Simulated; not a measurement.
Species: U68+. Configuration: [Ne] 3p6 3d6 4p2 (not the ground configuration).

Calculated with a radial shooting solver on a logarithmic mesh with Libxc functionals: scalar-relativistic Kohn-Sham, PBE, spin-polarised, spherical densities, finite nucleus; open shells are filled with parallel spins first (spin-orbit coupling, left out, can overturn this in heavy ions); Fermi nuclear charge, rms radius 5.8571 fm.

Energy parts (eV):
part                       energy
total                  -620287.55
kinetic                 746390.97
electron-nucleus      -1434403.81
Hartree                  75197.78
exchange-correlation     -7472.48

Orbitals (lengths in bohr, moments of r in powers of bohr; r(90%) holds 90 % of the orbital's charge):
| orbital | occ. | eigenvalue (eV) | <1/r> | r(90%) |
|---|---|---|---|---|
| 1s up | 1 | -121146.3 | 122.6 | 0.0253 |
| 1s down | 1 | -121142.6 | 122.6 | 0.0253 |
| 2s up | 1 | -26754.54 | 29.03 | 0.0891 |
| 2s down | 1 | -26729.07 | 29.06 | 0.0890 |
| 2p up | 3 | -23112.81 | 24.27 | 0.0867 |
| 2p down | 3 | -23089.73 | 24.29 | 0.0866 |
| 3p up | 3 | -9030.180 | 9.852 | 0.215 |
| 3p down | 3 | -8994.384 | 9.833 | 0.215 |
| 3d up | 5 | -8238.605 | 9.141 | 0.198 |
| 3d down | 1 | -8196.364 | 9.131 | 0.198 |
| 4p up | 2 | -4741.735 | 5.155 | 0.402 |
| 4p down | 0 | -4712.154 | 5.152 | 0.403 |

The highest occupied level is 4p up at -4741.7 eV. Spin moment in Bohr magnetons: 6. The density falls to 0.001 e/bohr^3 at r = 0.70 bohr. Summed over all electrons, <r^2> = 0.4715 bohr^2, which gives a Langevin (diamagnetic) susceptibility term of -0.373 x 10^-6 cm^3/mol. The spin density at the nucleus is -838.7 e/bohr^3 (1s -160.6, 2s -678.1). The electron density at the nucleus is 6.504e+06 e/bohr^3 (large components only).

Cost: the run behind this took 0.12 s (wall time) on one thread of Arm Neoverse V2. The host was shared with other jobs.
